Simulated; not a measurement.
InH2(iPr) (C₃H₉In) was relaxed with PBE0-D4 (def2-SVP) in these states: charge +1 doublet, neutral singlet. The geometries follow in no particular order.

In the def2 sets In takes a core potential; there is no spin–orbit coupling.

A:

```xyz
13

In   -2.047    0.807    0.119
H    -2.432    1.609   -1.314
H    -2.162    0.248    1.706
C     0.234   -0.145   -0.487
C     0.302   -1.506    0.102
C     1.047    0.968    0.079
H     0.028   -0.091   -1.568
H    -0.470   -2.189   -0.284
H     0.285   -1.502    1.203
H     1.274   -1.957   -0.192
H     2.106    0.804   -0.215
H     0.791    1.960   -0.330
H     1.044    0.994    1.180
```

B:

```tsv
atom	x (Å)	y (Å)	z (Å)
In1	-1.4484	1.0532	0.9366
H2	-3.0245	0.6816	1.5763
H3	-0.8782	2.7012	0.9947
C4	-0.1330	-0.4564	0.0336
C5	1.2342	-0.4552	0.7075
C6	-0.0202	-0.2212	-1.4692
H7	-0.6167	-1.4326	0.2050
H8	1.1793	-0.6950	1.7821
H9	1.7394	0.5213	0.6145
H10	1.9056	-1.2046	0.2466
H11	0.6451	-0.9704	-1.9392
H12	-0.9916	-0.2901	-1.9860
H13	0.4089	0.7685	-1.7024
```

**Question.** Judge from the bond lengths which geometry belongs to which state (an estimate).

**Answer.** A is the charge +1 doublet (In1–C4 2.546 Å, In1–H3 1.687 Å, In1–H2 1.687 Å); B is the neutral singlet (In1–C4 2.196 Å, In1–H3 1.745 Å, In1–H2 1.741 Å).

Of two timed runs behind this (PBE0-D4/def2-SVP relaxation; inputs of 13 atoms), the shorter took 9.5 s of wall time and the longer 38 s, on 4 threads of Arm Neoverse V2. Launch command: `dft run in.yaml --threads 4 --pin off --events-out ev --progress --plain --max-ram 3916MiB`. The hosts were shared, and the program was a development build.
